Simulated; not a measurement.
Cf+, 97 electrons, occupied as [Rn] 5f10 7s1.

All-electron calculation, scalar-relativistic Kohn-Sham, LDA (Slater exchange, VWN5 correlation), spin-polarised, spherical densities, finite nucleus; open shells are filled with parallel spins first (spin-orbit coupling, left out, can overturn this in heavy ions); Fermi nuclear charge, rms radius 5.84 fm (estimated from 0.836 A^(1/3) + 0.57 fm). Program: a radial shooting solver on a logarithmic mesh with Libxc functionals.

Energy parts (Ry):
part                        energy
total                  -65793.9252
kinetic                 79501.4176
electron-nucleus      -168507.0652
Hartree                 24239.9927
exchange-correlation    -1028.2703

Orbitals (lengths in bohr, moments of r in powers of bohr; <r^-3> diverges for s and p1/2):
| orbital | occ. | eigenvalue (Ry) | <1/r> | <r^-3> |
|---|---|---|---|---|
| 1s up | 1 | -9951.336 | 137.9 | - |
| 1s down | 1 | -9951.336 | 137.9 | - |
| 2s up | 1 | -1907.775 | 32.56 | - |
| 2s down | 1 | -1907.772 | 32.56 | - |
| 2p up | 3 | -1548.609 | 26.20 | 62400 |
| 2p down | 3 | -1548.607 | 26.20 | 62400 |
| 3s up | 1 | -491.6294 | 11.93 | - |
| 3s down | 1 | -491.5929 | 11.93 | - |
| 3p up | 3 | -393.3695 | 10.16 | 15520 |
| 3p down | 3 | -393.3314 | 10.16 | 15520 |
| 3d up | 5 | -315.9943 | 9.354 | 1622 |
| 3d down | 5 | -315.9632 | 9.354 | 1622 |
| 4s up | 1 | -130.0119 | 5.228 | - |
| 4s down | 1 | -129.9847 | 5.227 | - |
| 4p up | 3 | -97.98360 | 4.518 | 4221 |
| 4p down | 3 | -97.95825 | 4.518 | 4220 |
| 4d up | 5 | -68.55325 | 4.078 | 407.1 |
| 4d down | 5 | -68.52532 | 4.079 | 407.1 |
| 4f up | 7 | -38.39178 | 3.741 | 93.37 |
| 4f down | 7 | -38.35322 | 3.741 | 93.38 |
| 5s up | 1 | -30.04655 | 2.411 | - |
| 5s down | 1 | -29.93132 | 2.415 | - |
| 5p up | 3 | -19.81874 | 2.056 | 1075 |
| 5p down | 3 | -19.67652 | 2.060 | 1080 |
| 5d up | 5 | -9.85390 | 1.722 | 86.37 |
| 5d down | 5 | -9.69079 | 1.725 | 86.79 |
| 6s up | 1 | -4.69847 | 1.021 | - |
| 6s down | 1 | -4.55119 | 1.015 | - |
| 6p up | 3 | -2.33136 | 0.7841 | 160.8 |
| 6p down | 3 | -2.21833 | 0.7766 | 156.5 |
| 5f up | 7 | -0.86876 | 1.141 | 9.712 |
| 7s up | 1 | -0.73569 | 0.3548 | - |
| 5f down | 3 | -0.71198 | 1.128 | 9.532 |
| 7s down | 0 | -0.66574 | 0.3477 | - |

The highest occupied level is 5f down at -9.687 eV. The density falls to 0.001 e/bohr^3 at r = 4.39 bohr. Spin moment in Bohr magnetons: 5.

The run behind this took 2.2 s on one thread (processor not recorded).
